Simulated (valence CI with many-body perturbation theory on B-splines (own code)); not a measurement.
**Ts2+: calculated level list**

Level of theory: relativistic CI+MBPT: five valence electrons over a frozen Dirac-Fock core [Rn] 5f14 6d10, a basis of 9 s, 9 p, 8 d, 6 f, 3 g, 1 h functions for each j, with the one-electron correlation potential Σ1 (screened to all orders), the two-electron term Σ2, the three-electron term Σ3, Breit, model QED; selected single and double excitations, second order for the rest, scaled by the run's own slope (own B-spline code, finite nucleus).

No measured spectrum was set against this ion. As an estimate, levels hold to about 250 cm⁻¹ or 0.2 % of their energy and the worst to 1 %, as in measured heavy ions of charge 2 to 7. Among the levels kept, up to 340 cm⁻¹ of a level comes from second order outside the variational space, and about a tenth of that is noise between levels of different J, which matters for small intervals. The list stops below the first excitations out of the core. The start configuration was taken from a lighter ion of the sequence.

Levels 1 to 11 of 11, with energies above the lowest level, (7s^2 7p1/2^2 7p3/2) J=3/2. "Leading %" is the weight of the configuration and term that name the level; weights of strongly mixed levels are sums over their largest components and can fall short, so below about 35 % the name and the second component can differ from the true leading terms, or belong to a minority configuration. In the jj column 3d3/2^4 stands for four electrons in 3d with j = 3/2. Lifetimes count E1, E2, E3, M1 and M2 decay at the calculated energies, and are blank where another channel may lead or the interval is too uncertain; long ones can be off by a factor of two.

```
No.  Configuration  Term    J  E (eV)  Leading %      g                 Leading jj  Lifetime
  1        7s2.7p3   2P°  3/2   0.000         46  1.372  7s^2 7p1/2^2 7p3/2 (98 %)          
  2     7s2.7p2.8s    4P  1/2   7.611         48  2.029     7s^2 7p1/2^2 8s (98 %)    793 ps
  3        7s2.7p3   4S°  3/2   8.956         53  1.458  7s^2 7p1/2 7p3/2^2 (97 %)   41.5 μs
  4        7s2.7p3   2D°  5/2   9.568         96  1.200  7s^2 7p1/2 7p3/2^2 (96 %)    327 μs
  5     7s2.7p2.7d    2D  3/2   9.799         39  0.793  7s^2 7p1/2^2 7d3/2 (97 %)   3.02 ns
  6     7s2.7p2.8p   2P°  1/2  10.355         34  0.666  7s^2 7p1/2^2 8p1/2 (76 %)   10.1 ns
  7     7s2.7p2.7d    2D  5/2  10.477         32  1.203  7s^2 7p1/2^2 7d5/2 (97 %)    413 ps
  8        7s2.7p3   2P°  1/2  10.588         76  0.665  7s^2 7p1/2 7p3/2^2 (76 %)   30.9 ns
  9     7s2.7p2.8p   2P°  3/2  12.404         32  1.336  7s^2 7p1/2^2 8p3/2 (98 %)   1.73 ns
 10     6f.7s2.7p2   2F°  5/2  13.533         37  0.853  6f5/2 7s^2 7p1/2^2 (97 %)   3.34 ns
 11     6f.7s2.7p2   2F°  7/2  13.737         33  1.145  6f7/2 7s^2 7p1/2^2 (97 %)   4.29 ns
```

The ionisation energy to 7s2.7p2 3P_0 of the next ion comes out as 22.553 eV. All 11 levels together are meant to be complete up to 14.158 eV.

Cost: the calculation behind this took 2.5 min of wall time on one thread of Arm Neoverse V2. The host was shared with other jobs.
